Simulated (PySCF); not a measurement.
A geometry optimisation, step by step.

C2H6OSSi.
Bonds: C1–C2, C2–O3 (double), C2–S4, S4–Si5. Hydrogens: H6, H7, H8 on C1; H9, H10, H11 on Si5.

Method: PySCF 2.14.0, PBE0-D3(BJ)/def2-SVP geometry optimisation, gas phase; density fitting, grid level 1; the optimiser is geomeTRIC in internal coordinates, started from a GFN2-xTB structure with every atom displaced at random (about 0.01 Å). The frame can shift and turn from step to step; on so coarse a grid that alone can change the energy by a few meV, and forces under 0.02 eV/Å are noise.

Step 0: E = -22911.6244 eV, largest atomic force 1.755 eV/Å
```
atom  x, y, z in Å  |  force x, y, z in eV/Å
C1     -1.701   -1.064    0.523   -0.745   1.496  -0.534
C2     -0.501   -0.358    0.010    0.531  -0.122  -0.378
O3     -0.059   -0.479   -1.116   -0.455  -0.303  -0.161
S4      0.367    0.698    1.112   -0.047   0.231   0.510
Si5     1.788    1.098   -0.494   -0.483   0.235   1.334
H6     -1.470   -1.639    1.384    0.353  -0.867   1.124
H7     -2.436   -0.294    0.840    0.130  -0.252  -0.050
H8     -2.136   -1.659   -0.264   -0.212  -0.472  -0.430
H9      2.467   -0.144   -0.727    0.637  -0.732  -0.515
H10     1.058    1.787   -1.522   -0.179   0.426  -0.925
H11     2.661    2.028    0.238    0.470   0.359   0.025
```

Step 1: E = -22911.8543 eV, largest atomic force 0.478 eV/Å
```
atom  x, y, z in Å  |  force x, y, z in eV/Å
C1     -1.758   -1.072    0.543   -0.135   0.211   0.169
C2     -0.546   -0.409   -0.034    0.152  -0.120  -0.118
O3     -0.167   -0.580   -1.167   -0.045  -0.011  -0.065
S4      0.354    0.673    1.071   -0.037   0.021   0.056
Si5     1.847    1.157   -0.441   -0.235  -0.001   0.416
H6     -1.498   -1.659    1.437    0.035  -0.037  -0.058
H7     -2.473   -0.301    0.867   -0.027   0.006   0.019
H8     -2.222   -1.700   -0.225    0.011  -0.105  -0.016
H9      2.579   -0.076   -0.787    0.151  -0.108  -0.185
H10     1.185    1.843   -1.568    0.027   0.062  -0.230
H11     2.737    2.098    0.287    0.104   0.083   0.012
```

Step 2: E = -22911.8721 eV, largest atomic force 0.236 eV/Å
```
atom  x, y, z in Å  |  force x, y, z in eV/Å
C1     -1.776   -1.072    0.554   -0.056   0.054   0.010
C2     -0.559   -0.440   -0.053    0.093   0.027  -0.215
O3     -0.192   -0.617   -1.190   -0.103  -0.028   0.162
S4      0.342    0.647    1.050    0.094   0.040  -0.026
Si5     1.856    1.168   -0.430   -0.082   0.015   0.216
H6     -1.501   -1.652    1.446    0.013  -0.028  -0.013
H7     -2.481   -0.291    0.879    0.025  -0.010  -0.015
H8     -2.255   -1.717   -0.194    0.001  -0.036   0.011
H9      2.631   -0.039   -0.816    0.001   0.001  -0.071
H10     1.236    1.873   -1.582    0.017  -0.029  -0.053
H11     2.738    2.112    0.319   -0.005  -0.006  -0.007
```

Step 3: E = -22911.8745 eV, largest atomic force 0.209 eV/Å
```
atom  x, y, z in Å  |  force x, y, z in eV/Å
C1     -1.783   -1.071    0.555   -0.010   0.024   0.067
C2     -0.565   -0.443   -0.060   -0.073  -0.117  -0.157
O3     -0.215   -0.639   -1.196    0.066   0.087   0.083
S4      0.345    0.641    1.044    0.047   0.008  -0.058
Si5     1.861    1.174   -0.421    0.017   0.022   0.043
H6     -1.499   -1.648    1.447   -0.007  -0.004   0.013
H7     -2.485   -0.288    0.879   -0.003  -0.005   0.005
H8     -2.263   -1.726   -0.183    0.016   0.018   0.004
H9      2.645   -0.022   -0.833   -0.030   0.017  -0.009
H10     1.255    1.880   -1.583   -0.001  -0.031   0.011
H11     2.741    2.115    0.335   -0.023  -0.018  -0.003
```

Step 4: E = -22911.8753 eV, largest atomic force 0.085 eV/Å
```
atom  x, y, z in Å  |  force x, y, z in eV/Å
C1     -1.784   -1.068    0.557    0.021  -0.052  -0.064
C2     -0.568   -0.450   -0.073    0.009   0.001   0.063
O3     -0.208   -0.639   -1.205   -0.050  -0.022  -0.022
S4      0.344    0.630    1.036    0.025   0.032   0.029
Si5     1.860    1.175   -0.415    0.043   0.012  -0.053
H6     -1.494   -1.642    1.450    0.002   0.015   0.001
H7     -2.481   -0.281    0.882   -0.005   0.007   0.000
H8     -2.271   -1.729   -0.171   -0.012   0.015  -0.001
H9      2.648   -0.014   -0.843   -0.016   0.007   0.018
H10     1.258    1.877   -1.582   -0.008  -0.006   0.025
H11     2.734    2.115    0.348   -0.009  -0.007   0.004
```

Step 5: E = -22911.8759 eV, largest atomic force under 0.02 eV/Å
```
atom  x, y, z in Å  |  force x, y, z in eV/Å
C1     -1.783   -1.069    0.557    0.011  -0.011  -0.002
C2     -0.566   -0.449   -0.067   -0.014   0.003  -0.013
O3     -0.212   -0.636   -1.202   -0.005  -0.003   0.006
S4      0.349    0.632    1.039    0.013   0.002   0.010
Si5     1.862    1.175   -0.418    0.004   0.006  -0.002
H6     -1.497   -1.646    1.449   -0.001   0.003   0.001
H7     -2.480   -0.282    0.882    0.001   0.002   0.000
H8     -2.270   -1.724   -0.177   -0.002   0.004  -0.002
H9      2.647   -0.017   -0.838   -0.003  -0.001  -0.003
H10     1.252    1.874   -1.581   -0.002  -0.001   0.002
H11     2.735    2.117    0.342   -0.001  -0.003   0.002
```

Step 6: E = -22911.8759 eV, largest atomic force under 0.02 eV/Å
```
atom  x, y, z in Å  |  force x, y, z in eV/Å
C1     -1.783   -1.069    0.557    0.002  -0.001   0.002
C2     -0.566   -0.449   -0.067   -0.001  -0.006  -0.006
O3     -0.213   -0.637   -1.202   -0.003   0.006   0.002
S4      0.351    0.630    1.040    0.004  -0.001   0.003
Si5     1.862    1.175   -0.419    0.001   0.001   0.001
H6     -1.498   -1.645    1.450    0.000   0.001   0.000
H7     -2.479   -0.281    0.882    0.000   0.000   0.001
H8     -2.270   -1.724   -0.176   -0.001   0.002   0.000
H9      2.646   -0.016   -0.841   -0.001   0.000  -0.003
H10     1.251    1.874   -1.580   -0.001   0.001   0.001
H11     2.736    2.116    0.342    0.001  -0.002   0.000
```

Question: Summarise the path.

Answer: The energy falls by 5.80 kcal/mol from step 0 to step 6; nine tenths of that is first reached at step 1. It falls at every step. The largest force goes from 1.755 to under 0.02 eV/Å. Among the bonds Si5–H9 changes most, from 1.435 to 1.487 Å; the atoms move by 0.160 Å rms after alignment.

Question: Follow the three bonds and two angles with the largest change from start to end.

Answer: 
| step | E above end (kcal/mol) | largest force (eV/Å) | Si5–H9 (Å) | Si5–H10 (Å) | C2–S4 (Å) | H9–Si5–H10 (°) | C2–S4–Si5 (°) |
| --- | --- | --- | --- | --- | --- | --- | --- |
| 0 | 5.80 | 1.755 | 1.435 | 1.437 | 1.756 | 122.7 | 88.3 |
| 1 | 0.50 | 0.478 | 1.475 | 1.475 | 1.789 | 115.6 | 92.9 |
| 2 | 0.09 | 0.236 | 1.486 | 1.485 | 1.792 | 113.7 | 94.4 |
| 3 | 0.03 | 0.209 | 1.489 | 1.488 | 1.795 | 112.3 | 95.0 |
| 4 | 0.01 | 0.085 | 1.489 | 1.489 | 1.797 | 111.4 | 95.4 |
| 5 | 0.00 | under 0.02 | 1.487 | 1.487 | 1.797 | 111.8 | 95.3 |
| 6 | 0.00 | under 0.02 | 1.487 | 1.487 | 1.798 | 111.8 | 95.3 |

What follows is the cost of the whole optimisation. Time: 30 s wall; peak memory 0.45 GiB. Hardware: Arm Neoverse V1, one thread, no GPU, shared host.
